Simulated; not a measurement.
Results of a calculation; reference values are marked as such.
Problem. Species: Bh IV. Configuration: [Rn] 5f14 6d(up 2.5, down 1.5) (fractional occupations, a model configuration). Code: a radial shooting solver on a logarithmic mesh with Libxc functionals. Model: scalar-relativistic Kohn-Sham, r2SCAN, spin-polarised, spherical densities, finite nucleus; meta-GGA in the generalised Kohn-Sham scheme; Fermi nuclear charge, rms radius 5.97 fm (estimated from 0.836 A^(1/3) + 0.57 fm). Some entries of the table are withheld. Estimate them.

orbital,occ.,eigenvalue (eV),<r> (bohr)
1s down,1,-170066.1,0.01069
1s up,1,-170066.1,0.01069
2s up,1,-33923.09,0.04482
2s down,1,-33923.05,0.04482
2p up,3,-26294.17,0.04411
2p down,3,-26294.13,0.04411
3s up,1,-9008.089,0.1164
3s down,1,-9008.086,0.1164
3p up,3,-6952.539,0.1246
3p down,3,-6952.535,0.1246
3d up,5,-5575.810,0.1146
3d down,5,-5575.787,0.1146
4s up,1,-2530.015,0.2488
4s down,1,-2529.990,0.2488
4p up,3,-1862.029,0.2754
4p down,3,-1862.013,0.2754
4d up,5,-1335.029,0.2845
4d down,5,-1335.005,0.2845
4f up,7,-827.8103,0.2720
4f down,7,-827.7852,0.2720
5s up,1,-643.1563,0.4983
5s down,1,-643.0735,0.4983
5p up,3,-425.8544,0.5704
5p down,3,-425.7906,0.5705
5d up,5,-238.3484,0.6492
5d down,5,-238.3005,0.6492
6s up,1,-128.0804,1.056
6s down,1,-127.8059,1.054
6p up,3,-73.7206,(1)
6p down,3,-73.0576,(2)
5f up,7,(3),0.8286
5f down,7,(4),0.8267
6d up,2.5,-31.1809,1.885
6d down,1.5,-30.2365,1.890

Solution. 
(1) 6p up <r> (bohr): 1.322
(2) 6p down <r> (bohr): 1.317
(3) 5f up eigenvalue (eV): -65.7759
(4) 5f down eigenvalue (eV): -65.6415

Run time: the calculation behind this took 0.23 s (wall time) on one thread (processor not recorded).
